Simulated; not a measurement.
`[CH3][In]([F])[SeH]` and `[CH3][In]([OH])[F]` differ in one element.

PBE0-D4/def2-TZVP geometries, multiplicity 1. Each molecule was computed in one conformer, which needn't be the lowest.

Elements past krypton have def2 core potentials. Scalar relativity is left out up to krypton.

| property | `[CH3][In]([F])[SeH]` |
| --- | --- |
| HOMO–LUMO gap (PBE0/def2-TZVPP) / eV | 6.02 |
| HOMO energy (PBE0/def2-TZVPP) / eV | -7.32 |
| HOMO–LUMO gap (PBE/def2-TZVPP) / eV | 4.04 |
| HOMO–LUMO gap (B3LYP/def2-TZVPP) / eV | 5.47 |
| LUMO energy (B3LYP/def2-TZVPP) / eV | -1.62 |
| HOMO–LUMO gap (ωB97M-V/def2-TZVPP) / eV | 9.79 |

Task: What does the change do to each property? (Best estimate.)

Result: Computed: 
```tsv
property	`[CH3][In]([OH])[F]`	shift
HOMO–LUMO gap (PBE0/def2-TZVPP) / eV	7.18	1.16
HOMO energy (PBE0/def2-TZVPP) / eV	-8.49	-1.17
HOMO–LUMO gap (PBE/def2-TZVPP) / eV	4.79	0.75
HOMO–LUMO gap (B3LYP/def2-TZVPP) / eV	6.59	1.12
LUMO energy (B3LYP/def2-TZVPP) / eV	-1.67	-0.05
HOMO–LUMO gap (ωB97M-V/def2-TZVPP) / eV	11.16	1.37
```

B3LYP here is the variant with VWN-RPA as its local correlation; programs differ in this.

Spin–orbit coupling is left out; it splits and shifts lone-pair levels of the heavy atoms by tenths of an eV.

Positive LUMOs are unbound, so they and the gaps depend on the basis.

Wall-clock times of runs on species here (8 atoms): PBE0-D4/def2-TZVPP single point (2 runs), 3.1 to 3.3 s each; B97M-V/def2-TZVPP single point (2 runs), 9 to 12 s each; wB97M-V/def2-TZVPP single point (2 runs), 12 to 13 s each; PBE0-D4/def2-TZVP relaxation (2 runs), 24 to 33 s each; PBE0-D4/def2-TZVP vibrational analysis (2 runs), 1.9 to 2.3 min each. They ran on 2 to 4 threads (processor not recorded). The program was a development build.
